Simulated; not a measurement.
# Ligand exchange: C3H8 + Sc(NH2)3 → C2H7N + Sc(CH3)(NH2)2

Species: C3H8 (propane) `CCC`, singlet; Sc(NH2)3, singlet; C2H7N (ethanamine) `CCN`, singlet; Sc(CH3)(NH2)2, singlet. The partners trade CH3 for NH2: C–CH3 and Sc–NH2 bonds give way to C–NH2 and Sc–CH3.

Shapes, held fixed at every level: PBE0-D4/def2-TZVP. Flexible molecules stand in one conformer, not always the lowest. Programs: an electronic-structure code. Electronic energies: no zero-point or thermal term.

| level | kind | ΔE (kJ/mol) | less CCSD(T)/def2-TZVPP |
| --- | --- | --- | --- |
| HF/def2-SVP | Hartree–Fock | +144.4 | -7.6 |
| B3LYP-D4/def2-TZVPP | global hybrid | +151.1 | -0.9 |
| BHLYP-D4/def2-TZVPP | global hybrid | +151.9 | -0.1 |
| PBE0-D4/def2-TZVPP | global hybrid | +146.5 | -5.5 |
| wB97M-V/def2-TZVPP | range-separated hybrid | +147.8 | -4.2 |
| CCSD(T)/def2-SVP | coupled cluster or CI | +148.0 | -4.0 |
| CCSD/def2-TZVPP | coupled cluster or CI | +151.6 | -0.4 |
| CCSD(T)/def2-TZVPP | coupled cluster or CI | +152.0 | 0.0 |

The highest level, CCSD(T)/def2-TZVPP, gives ΔE = +152.0 kJ/mol; the levels span +144.4 to +152.0. The column of differences is taken from that level and isn't an error. No measured value is set beside it here. Outer-core shells of Sc are correlated, in sets that cover them unevenly.

Run times: 27 timed runs behind this (inputs of 10 to 11 atoms) took 1.1 s to 2.6 min of wall time each (median 4.1 s), on 2 to 4 threads of Arm Neoverse V2 (where recorded). Some hosts were shared, and the program was a development build.
